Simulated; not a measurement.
Ac V, configuration [Hg] 6p5 (the NIST ground configuration).

Calculated with a radial shooting solver on a logarithmic mesh with Libxc functionals: scalar-relativistic Kohn-Sham, PBE, spin-polarised, spherical densities, point nucleus; open shells are filled with parallel spins first (spin-orbit coupling, left out, can overturn this in heavy ions).

Energy parts (hartree):
| part | energy |
|---|---|
| total | -25700.8941 |
| kinetic | 29864.7066 |
| electron-nucleus | -64645.3478 |
| Hartree | 9523.4854 |
| exchange-correlation | -443.7384 |

Orbitals (lengths in bohr, moments of r in powers of bohr):
1s up: occ. 1; eigenvalue (hartree) -3938.073; <1/r> 116.0
1s down: occ. 1; eigenvalue (hartree) -3938.072; <1/r> 116.0
2s up: occ. 1; eigenvalue (hartree) -728.0560; <1/r> 27.31
2s down: occ. 1; eigenvalue (hartree) -728.0554; <1/r> 27.31
2p up: occ. 3; eigenvalue (hartree) -611.2727; <1/r> 23.16
2p down: occ. 3; eigenvalue (hartree) -611.2716; <1/r> 23.16
3s up: occ. 1; eigenvalue (hartree) -182.5333; <1/r> 10.09
3s down: occ. 1; eigenvalue (hartree) -182.5324; <1/r> 10.09
3p up: occ. 3; eigenvalue (hartree) -149.8447; <1/r> 8.908
3p down: occ. 3; eigenvalue (hartree) -149.8437; <1/r> 8.908
3d up: occ. 5; eigenvalue (hartree) -120.1175; <1/r> 8.297
3d down: occ. 5; eigenvalue (hartree) -120.1166; <1/r> 8.297
4s up: occ. 1; eigenvalue (hartree) -46.33459; <1/r> 4.385
4s down: occ. 1; eigenvalue (hartree) -46.33315; <1/r> 4.385
4p up: occ. 3; eigenvalue (hartree) -35.64806; <1/r> 3.884
4p down: occ. 3; eigenvalue (hartree) -35.64655; <1/r> 3.884
4d up: occ. 5; eigenvalue (hartree) -24.42694; <1/r> 3.507
4d down: occ. 5; eigenvalue (hartree) -24.42526; <1/r> 3.507
4f up: occ. 7; eigenvalue (hartree) -12.35516; <1/r> 3.154
4f down: occ. 7; eigenvalue (hartree) -12.35336; <1/r> 3.154
5s up: occ. 1; eigenvalue (hartree) -10.95208; <1/r> 1.945
5s down: occ. 1; eigenvalue (hartree) -10.94825; <1/r> 1.944
5p up: occ. 3; eigenvalue (hartree) -7.72797; <1/r> 1.680
5p down: occ. 3; eigenvalue (hartree) -7.72430; <1/r> 1.680
5d up: occ. 5; eigenvalue (hartree) -4.23131; <1/r> 1.374
5d down: occ. 5; eigenvalue (hartree) -4.22516; <1/r> 1.376
6s up: occ. 1; eigenvalue (hartree) -2.74060; <1/r> 0.8348
6s down: occ. 1; eigenvalue (hartree) -2.71307; <1/r> 0.8376
6p up: occ. 3; eigenvalue (hartree) -1.94398; <1/r> 0.6879
6p down: occ. 2; eigenvalue (hartree) -1.91299; <1/r> 0.6877

The highest occupied level is 6p down at -52.055 eV. For comparison, the ionisation energy in NIST's Atomic Spectra Database is 55 eV (theoretical). In exact Kohn-Sham theory the highest level is minus the ionisation energy, but local and semilocal functionals leave it too shallow, through self-interaction and a potential that decays too fast; potentials with the right tail come closer. Summed over all electrons, <r^2> = 46.52 bohr^2, which gives a Langevin (diamagnetic) susceptibility term of -36.8 x 10^-6 cm^3/mol.

Run time: the calculation behind this took 0.56 s on one thread (processor not recorded).
